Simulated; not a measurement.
Compare A (`COCBC=N`) with its isomer B (`BNCOC=C`).

Computed with an electronic-structure code on PBE0-D4/def2-TZVP structures; ΔE is electronic, products minus reactants. CBS: MP2 limit from def2 TZ/QZ plus the TZ coupled-cluster correction, frozen cores. DFT in def2-TZVPP. B3LYP here is the variant with VWN-RPA as its local correlation; programs differ in this. Each species was taken in one conformer, which may not be the lowest.

**Question.** Which is lower in electronic energy at CCSD(T)/CBS, and by how much? (Estimate.)

**Answer.** The program gave: B, by 34.5 kcal/mol.

**Question.** Give E(B) − E(A) in kcal/mol with CCSD(T)/def2-TZVPP, B2PLYP, CCSD/def2-TZVPP, ωB97M-V, MP2/def2-TZVPP, B3LYP-D4, r2SCAN-D4. (Estimate.)

**Answer.** Computed: CCSD(T)/def2-TZVPP -34.1, B2PLYP -34.9, CCSD/def2-TZVPP -33.5, ωB97M-V -34.8, MP2/def2-TZVPP -36.1, B3LYP-D4 -34.9, r2SCAN-D4 -36.1. None reverses the order clearly.

Largest T1 diagnostic: 0.013.

In def2-TZVPP, CCSD(T) changes the Hartree–Fock value by −1.7 kcal/mol (the triples alone add −0.5 kcal/mol) and MP2 changes it by −3.6 kcal/mol.

Wall times of runs on species here (14 atoms): PBE0-D4/def2-TZVPP single point (2 runs), 2.2 to 2.5 s each; CCSD(T)/def2-TZVPP single point (2 runs), 6.2 to 7.6 min each. They ran on 4 threads of Intel Xeon Platinum 8488C or Intel Xeon Platinum 8581C. The hosts were shared, and the program was a development build.
